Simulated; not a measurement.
`C[SiH2][GeH2][F]` + H₂O → `C[SiH2][GeH2][OH]` + H–F at 500 K and 1 bar (formal hydrolysis of a Ge–F bond).

Calculated with an electronic-structure code (gas phase, PBE0-D4/def2-TZVP geometries, no zero-point term in ΔE). CCSD(T)/CBS adds triple-zeta CCSD(T) − MP2 to the extrapolated MP2 energy (def2 sets, frozen cores). This one scheme is used for every species. For Ge outer-core shells are correlated without core-valence functions, which leaves a few kJ/mol of doubt a bond. Scalar relativity is left out up to krypton. One conformer a species, not always the lowest.

```
            species  CCSD(T)/CBS energy (Eh)  H − E (kJ/mol)  S (J/(mol·K))
 `C[SiH2][GeH2][F]`              -2507.28809           238.9          435.2
                H₂O                -76.37941            73.2          206.3
`C[SiH2][GeH2][OH]`              -2483.25863           272.5          450.6
                H–F               -100.39570            39.4          188.7
```

H − E and S are ideal-gas, rigid-rotor, harmonic terms from PBE0-D4/def2-TZVP, for one conformer and one mirror image of each species. 1 Eh = 2625.50 kJ/mol, R = 8.31446 J/(mol·K).

Task: By hand: ΔE, ΔH, ΔS and ΔG.

Result: ΔE = (-2483.25863) + (-100.39570) − (-2507.28809) − (-76.37941) = 0.01317 Eh = 34.6 kJ/mol. Δ(H − E) = 272.5 + 39.4 − 238.9 − 73.2 = -0.2, so ΔH = 34.4 kJ/mol. ΔS = 450.6 + 188.7 − 435.2 − 206.3 = -2.2 J/(mol·K). ΔG = 34.4 − 500 × (-2.2)/1000 = 35.5 kJ/mol.

Task: By hand: the equilibrium constant, and the temperature at which ΔG would vanish if ΔH and ΔS stayed fixed.

Result: log₁₀ K = −ΔG/(RT ln 10) = -3.7. ΔH and −TΔS have one sign here, so there is no such temperature.

The number of gas molecules stays the same, so ΔS is small and ΔH decides. A doubt of 5 kJ/mol in ΔE shifts log₁₀ K by 0.5 here. Other conformers and mirror images would add mixing entropy, several J/(mol·K) or more a flexible species. Modes under 60 cm⁻¹, often nearly free rotors, make the harmonic entropy too high. These are equilibria of isolated gas molecules and say nothing of rates. Largest T1 diagnostic: 0.012 (customary marks: 0.02 for closed shells, 0.045 for open ones).

ΔS is within the doubt of such terms, so its sign, and with it that verdict, could turn.

Wall times of runs on species here (2 to 12 atoms): PBE0-D4/def2-TZVP relaxation (4 runs), 0.76 s to 4 min each; PBE0-D4/def2-TZVP vibrational analysis (4 runs), 0.8 s to 5.6 min each. They ran on 2 to 4 threads of Arm Neoverse V2 or Intel Xeon at 2.5 GHz (where recorded). Some hosts were shared, so the times are rough. The program was a development build.
